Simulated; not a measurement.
`B[AsH2]` + `N=C(O)Cl` → `BOC(=N)Cl` + arsine at 700 K and 1 bar (cleavage of the B–As bond).

Isolated molecules relaxed with PBE0-D4/def2-TZVP; ΔE leaves out vibrations. CCSD(T)/CBS adds triple-zeta CCSD(T) − MP2 to the extrapolated MP2 energy (def2 sets, frozen cores). For As outer-core shells are correlated without core-valence functions, which leaves a few kJ/mol of doubt a bond. Scalar relativity is left out up to krypton. One conformer a species, not always the lowest.

```tsv
species	CCSD(T)/CBS energy (Eh)	H − E (kJ/mol)	S (J/(mol·K))
`B[AsH2]`	-2262.17165	138.8	334.6
`N=C(O)Cl`	-628.89533	143.9	348.8
`BOC(=N)Cl`	-654.30551	188.3	407.9
`[AsH3]`	-2236.79077	87.1	262.7
```

H − E and S are ideal-gas, rigid-rotor, harmonic terms from PBE0-D4/def2-TZVP, for one conformer and one mirror image of each species. 1 Eh = 2625.50 kJ/mol, R = 8.31446 J/(mol·K).

By hand: ΔE, ΔH, ΔS and ΔG.

ΔE = (-654.30551) + (-2236.79077) − (-2262.17165) − (-628.89533) = -0.02930 Eh = -76.9 kJ/mol. Δ(H − E) = 188.3 + 87.1 − 138.8 − 143.9 = -7.3, so ΔH = -84.2 kJ/mol. ΔS = 407.9 + 262.7 − 334.6 − 348.8 = -12.8 J/(mol·K). ΔG = -84.2 − 700 × (-12.8)/1000 = -75.2 kJ/mol.

By hand: the equilibrium constant, and the temperature at which ΔG would vanish if ΔH and ΔS stayed fixed.

log₁₀ K = −ΔG/(RT ln 10) = 5.6. ΔG = 0 at ΔH/ΔS = 6578 K, far beyond where these terms or the molecules hold.

The number of gas molecules stays the same, so ΔS is small and ΔH decides. A doubt of 5 kJ/mol in ΔE shifts log₁₀ K by 0.4 here. Other conformers and mirror images would add mixing entropy, several J/(mol·K) or more a flexible species. These are equilibria of isolated gas molecules and say nothing of rates. Largest T1 diagnostic: 0.014 (customary marks: 0.02 for closed shells, 0.045 for open ones).

Wall-clock times of runs on species here (4 to 8 atoms): PBE0-D4/def2-TZVP relaxation (4 runs), 1.4 to 73 s each; PBE0-D4/def2-TZVP vibrational analysis (4 runs), 4.7 s to 3.9 min each. They ran on 2 threads of various Arm Neoverse processors (where recorded). Some hosts were shared with other jobs. The program was a development build.
